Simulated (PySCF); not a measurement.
Two species compared at the same levels of theory.

First species: C₅H₁₃PSi₂.
SMILES: `C(CC)#C[SiH2]P[SiH2]C`

Second species: C3H12OSi4.
Numbering: `[CH3:1][C:2](=[O:3])[Si@@H:4]1[CH2:5][SiH2:6][SiH2:7][SiH2:8]1` (hydrogens: H9, H10, H11 on C1; H12 on Si4; H13, H14 on C5; H15, H16 on Si6; H17, H18 on Si7; H19, H20 on Si8)

Levels: PBE0/pcSseg-1 for HOMO energy, LUMO energy and HOMO–LUMO gap. Geometries: GFN2-xTB. Each structure is a single optimised conformer of the isolated species, non-relativistic unless stated; the electronic structure was computed with PySCF and density fitting.

The conformers computed, where there is a choice (atom-mapped SMILES and torsion angles):
- `[CH3:1][CH2:2][C:3]#[C:4][SiH2:5][PH:6][SiH2:7][CH3:8]`: C4–Si5–P6–Si7 75°, Si5–P6–Si7–C8 -79°

The conformers of `CC(=O)[Si@@H]1C[SiH2][SiH2][SiH2]1` aren't listed.

Values for the first species:

```
HOMO energy   : -7.09 eV
LUMO energy   : -0.10 eV
HOMO–LUMO gap : 6.99 eV
```

Q: Estimate the same properties for the second species, and the change in each.

A: 
```json
{"property": "HOMO energy", "first": "-7.09 eV", "second": "-6.84 eV", "second less first": "+0.25 eV"}
{"property": "LUMO energy", "first": "-0.10 eV", "second": "-1.33 eV", "second less first": "-1.23 eV"}
{"property": "HOMO–LUMO gap", "first": "6.99 eV", "second": "5.51 eV", "second less first": "-1.48 eV"}
```

Run times: of two timed runs behind this (PBE0/pcSseg-1 NMR shielding; inputs of 20 to 21 atoms), the shorter needed 49 s of wall time and the longer 90 s, on one thread of Arm Neoverse N1 or Arm Neoverse V1. The hosts were shared with other jobs.
